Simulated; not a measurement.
Cs II, 54 electrons, occupied as [Xe] (the NIST ground configuration).

Method: Dirac Kohn-Sham, BLYP, spin-unpolarised, spherical densities, finite nucleus; Fermi nuclear charge, rms radius 4.8041 fm; computed with a radial shooting solver on a logarithmic mesh with Libxc functionals.

Energy parts (hartree):
total: -7790.5372
kinetic: 8296.0327
electron-nucleus: -18932.5729
Hartree: 3039.2738
exchange-correlation: -193.2708

Orbitals (lengths in bohr, moments of r in powers of bohr; r(max) is where P^2 peaks):
orbital  occ.  eigenvalue (hartree)      <r^2>   r(max)  small-component weight
1s1/2       2             -1314.840  0.0009250  0.01678                4.12e-02
2s1/2       2             -206.3314    0.01477  0.09503                8.86e-03
2p1/2       2             -194.1444    0.01088  0.07269                8.90e-03
2p3/2       4             -181.1930    0.01216  0.07766                8.41e-03
3s1/2       2             -43.03395     0.1021   0.2727                2.66e-03
3p1/2       2             -37.94035    0.09689   0.2592                2.60e-03
3p3/2       4             -35.45910     0.1048   0.2702                2.47e-03
3d3/2       4             -26.50102    0.08711   0.2185                2.35e-03
3d5/2       6             -25.97414    0.08937   0.2216                2.31e-03
4s1/2       2              -8.26632     0.5451   0.6428                7.90e-04
4p1/2       2              -6.43858     0.5913   0.6565                7.26e-04
4p3/2       4              -5.93132     0.6374   0.6807                6.83e-04
4d3/2       4              -2.95940     0.8045   0.7160                5.41e-04
4d5/2       6              -2.87531     0.8249   0.7243                5.30e-04
5s1/2       2              -1.16630      3.403    1.541                1.55e-04
5p1/2       2              -0.72074      4.617    1.724                1.15e-04
5p3/2       4              -0.65972      5.070    1.799                1.05e-04

The highest occupied level is 5p3/2 at -17.952 eV. The electron density at the nucleus is 2.963e+05 e/bohr^3. The density falls to 0.001 e/bohr^3 at r = 4.05 bohr. For comparison, the ionisation energy in NIST's Atomic Spectra Database is 23.157 eV (measured). In exact Kohn-Sham theory the highest level is minus the ionisation energy, but local and semilocal functionals leave it too shallow, through self-interaction and a potential that decays too fast; potentials with the right tail come closer.

Time and hardware: the calculation behind this took 0.11 s on one thread (processor not recorded).
